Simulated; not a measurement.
Values are calculated unless marked as measured or tabulated.
Ra4+, configuration [Hg] 6p4. Code: a radial shooting solver on a logarithmic mesh with Libxc functionals. Model: Dirac Kohn-Sham, PBEsol, spin-unpolarised, spherical densities, finite nucleus; open shells are shared between the two j in proportion to 2j + 1; Fermi nuclear charge, rms radius 5.7211 fm.

Normalised radial functions P(r) = r R(r) (large component), r in bohr:

```
   r/bohr * 5p3/2, o 5d3/2, + 6p3/2 (the largest magnitude, 1.3, reaches the edge; | marks zero, & curves that meet)
 0.001191                             &
 0.001602                             &
 0.002154                             &
 0.002895                             &
 0.003893                             &*
 0.005234                             &*
 0.007037                             o+*
 0.009385                             o+*
  0.01262                             o+  *
  0.01696                             |o+  *
  0.02281                             |o +   *
  0.03067                             |  &    *
  0.04123                             |  +o  *
  0.05543                             |+ *   o
  0.07452                          * +|        o
   0.1002                    *    +   |        o
   0.1336                   *     +   |    o
   0.1797                          o*+|
   0.2416                  o          |    +     *
   0.3248                 o           |     +        *
   0.4366                           o +*
   0.5871           *         +       |             o
   0.7893  *                  +       |                       o
    1.061         *                   | +                   o
    1.427                    *        |            o+
    1.903                           * |    o            +
    2.558                             *o          +
     3.44                             &    +
    4.625                             &+
    6.218                             &
```

5p3/2: eigenvalue -186.38 eV, 3 radial nodes at r = 0.0660, 0.187, 0.446 bohr, <r> = 0.848 bohr, 90 % of the charge inside 1.21 bohr. 5d3/2: eigenvalue -109.28 eV, 2 radial nodes at r = 0.163, 0.454 bohr, <r> = 0.974 bohr, 90 % of the charge inside 1.43 bohr. 6p3/2: eigenvalue -48.174 eV, 4 radial nodes at r = 0.0658, 0.186, 0.431, 1.00 bohr, <r> = 1.99 bohr, 90 % of the charge inside 2.82 bohr.

Time and hardware: the run behind this took 0.16 s on one thread of Intel Xeon Platinum 8375C. The host was shared, so the time is rough.
